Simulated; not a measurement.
The numbers below are computed, except where a source is named.
Lv, 116 electrons, occupied as [Rn] 5f14 6d10 7s1.75 7p4 7d0.25 (fractional occupations, a model configuration).

Level of theory: Dirac Kohn-Sham, LDA (Slater exchange, Perdew-Wang correlation), spin-unpolarised, spherical densities, point nucleus; open shells fill j = l - 1/2 first (a radial shooting solver on a logarithmic mesh with Libxc functionals).

Energy parts (eV):
part                       energy
total                 -1428283.44
kinetic                2217556.37
electron-nucleus      -4125479.02
Hartree                 499653.10
exchange-correlation    -20013.89

Orbitals (lengths in bohr, moments of r in powers of bohr; r(90%) holds 90 % of the orbital's charge):
| orbital | occ. | eigenvalue (eV) | r(90%) | small-component weight |
|---|---|---|---|---|
| 1s1/2 | 2 | -213421.3 | 0.0174 | 2.31e-01 |
| 2s1/2 | 2 | -44209.60 | 0.0604 | 5.75e-02 |
| 2p1/2 | 2 | -42819.40 | 0.0507 | 5.76e-02 |
| 2p3/2 | 4 | -29384.93 | 0.0699 | 4.18e-02 |
| 3s1/2 | 2 | -11938.43 | 0.148 | 2.01e-02 |
| 3p1/2 | 2 | -11335.84 | 0.141 | 2.01e-02 |
| 3p3/2 | 4 | -8061.838 | 0.176 | 1.54e-02 |
| 3d3/2 | 4 | -7253.520 | 0.155 | 1.53e-02 |
| 3d5/2 | 6 | -6727.743 | 0.164 | 1.44e-02 |
| 4s1/2 | 2 | -3477.991 | 0.307 | 7.92e-03 |
| 4p1/2 | 2 | -3195.694 | 0.305 | 7.80e-03 |
| 4p3/2 | 4 | -2251.129 | 0.368 | 5.98e-03 |
| 4d3/2 | 4 | -1854.875 | 0.364 | 5.75e-03 |
| 4d5/2 | 6 | -1710.651 | 0.380 | 5.40e-03 |
| 4f5/2 | 6 | -1191.756 | 0.360 | 5.04e-03 |
| 4f7/2 | 8 | -1148.810 | 0.367 | 4.90e-03 |
| 5s1/2 | 2 | -943.0770 | 0.591 | 3.07e-03 |
| 5p1/2 | 2 | -817.6950 | 0.604 | 2.94e-03 |
| 5p3/2 | 4 | -538.8623 | 0.728 | 2.20e-03 |
| 5d3/2 | 4 | -369.1853 | 0.776 | 1.95e-03 |
| 5d5/2 | 6 | -331.3400 | 0.812 | 1.81e-03 |
| 5f5/2 | 6 | -128.7080 | 0.948 | 1.38e-03 |
| 5f7/2 | 8 | -120.1787 | 0.971 | 1.33e-03 |
| 6s1/2 | 2 | -192.8286 | 1.17 | 9.75e-04 |
| 6p1/2 | 2 | -146.0237 | 1.25 | 8.69e-04 |
| 6p3/2 | 4 | -82.2694 | 1.57 | 5.75e-04 |
| 6d3/2 | 4 | -29.9611 | 2.00 | 3.78e-04 |
| 6d5/2 | 6 | -24.3693 | 2.15 | 3.31e-04 |
| 6f5/2 | 0 | -0.0672 | 39.3 | 3.28e-07 |
| 6f7/2 | 0 | -0.0672 | 39.3 | 3.28e-07 |
| 7s1/2 | 1.75 | -22.5507 | 2.81 | 1.86e-04 |
| 7p1/2 | 2 | -11.6313 | 3.43 | 1.27e-04 |
| 7p3/2 | 2 | -5.0700 | 4.95 | 5.84e-05 |
| 7d3/2 | 0.25 | -0.2779 | 28.4 | 9.02e-07 |
| 7d5/2 | 0 | -0.2731 | 28.8 | 7.48e-07 |

The highest occupied level is 7d3/2 at -0.278 eV. Summed over all electrons, <r^2> = 194.2 bohr^2, which gives a Langevin (diamagnetic) susceptibility term of -154 x 10^-6 cm^3/mol. The density falls to 0.001 e/bohr^3 at r = 4.76 bohr.

Run time: the run behind this took 0.29 s (wall time) on one thread (processor not recorded).
